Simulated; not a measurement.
Results of a calculation; reference values are marked as such.
Species: Fl I. Configuration: [Rn] 5f14 6d10 7s2 7p2 (a chosen configuration; the ground configuration is not known). Code: a radial shooting solver on a logarithmic mesh with Libxc functionals. Model: scalar-relativistic Kohn-Sham, PBE, spin-polarised, spherical densities, finite nucleus; open shells are filled with parallel spins first (spin-orbit coupling, left out, can overturn this in heavy ions); Fermi nuclear charge, rms radius 6.1 fm (estimated from 0.836 A^(1/3) + 0.57 fm).

Normalised radial functions P(r) = r R(r), r in bohr:

r           6d up
0.002621   0.0004
0.003609   0.0009
0.005011   0.0021
0.0069     0.0046
0.009579   0.0102
0.01319    0.0217
0.01831    0.0445
0.02522    0.0839
0.03501    0.1447
0.04821    0.2111
0.06692    0.2388
0.09216    0.1514
0.1279    -0.0836
0.1762    -0.3035
0.2446    -0.2188
0.3368     0.2029
0.4676     0.4717
0.6439     0.1159
0.8939    -0.5710
1.231     -0.9194
1.709     -0.7768
2.353     -0.4405
3.267     -0.1697
4.499     -0.0438
6.245     -0.0062
8.6       -0.0004
11.94     0.0000

6d up: eigenvalue -17.153 eV, 3 radial nodes at r = 0.116, 0.293, 0.682 bohr, <r> = 1.55 bohr, 90 % of the charge inside 2.32 bohr.

The calculation behind this took 3 s of wall time on one thread (processor not recorded).
